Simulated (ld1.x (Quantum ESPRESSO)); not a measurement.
Building the ultrasoft potential for Pm (BLYP, scalar-relativistic).

ld1.x (Quantum ESPRESSO) 7.5 input, shortened:

```
&input
   title='Pm', zed=61., rel=1, dft='BLYP', iswitch=3,
   config='[Xe] 4f4.5 5d0.5 6s2 6p0'
 /
 &inputp
   pseudotype=3, tm=.true., lloc=-1, rcloc=2.10,
   nlcc=.false.,
   which_augfun='PSQ', rmatch_augfun=0.85
 /
8
5S  1  0   2.00   0.00  1.85  2.20  0.0
6S  2  0   2.00   0.00  1.85  2.20  0.0
5P  2  1   6.00   0.00  2.45  3.12  0.0
6P  3  1   0.00   0.00  2.45  3.12  0.0
5D  3  2   0.50   0.00  3.50  3.70  0.0
5D  3  2   0.00   0.20  3.50  3.70  0.0
4F  4  3   4.50   0.00  1.10  1.40  0.0
4F  4  3   0.00   1.05  1.10  1.40  0.0
 &test
   configts(1)='4f4.5 5s2 5p6 5d0.5 6s2 6p0'
 /
```

All-electron outer shells of the reference configuration (BLYP, scalar-relativistic, ld1.x):

```csv
shell,level (eV),outermost node (bohr),outermost maximum (bohr)
4p,-239.55,0.31,0.58
4d,-125.55,0.29,0.60
5s,-43.28,0.70,1.29
5p,-23.74,0.75,1.46
4f,-4.43,–,0.63
6s,-3.61,1.72,3.58
5d,-2.16,0.85,2.15
6p,-1.14,2.06,4.90
```

Problem. Does the generator finish with these settings?

Solution. Yes, a potential is produced.

Problem. What does a ghost test show?

Solution. Ghost state, extra bound levels that the all-electron valence spectrum of the same l lacks: d at -8.0 eV (s, p not tested). A true bound ghost makes a file unfit for plane-wave use.

Problem. Is the overlap operator S = 1 + Σ q|β⟩⟨β| positive definite (Bessel basis up to 400 Ry)?

Solution. No: its lowest eigenvalue is -0.417, in the p channel, so the generalised eigenproblem breaks down once the basis is large enough.

Its largest configuration-test error is -3632 meV (4f3 5s2 5p6 5d0 6s0 6p0), which is poor. Test run stopped at test 6 of 7 (negative rho).

Its overlap operator is not positive definite in a basis up to 400 Ry (lowest eigenvalue s -0.10, p -0.42), so the file is unfit for use: the generalised eigenproblem breaks down once the basis is large enough, and its test numbers describe a broken file.

The calculation behind this took 5.3 s of wall time on one thread (processor not recorded).
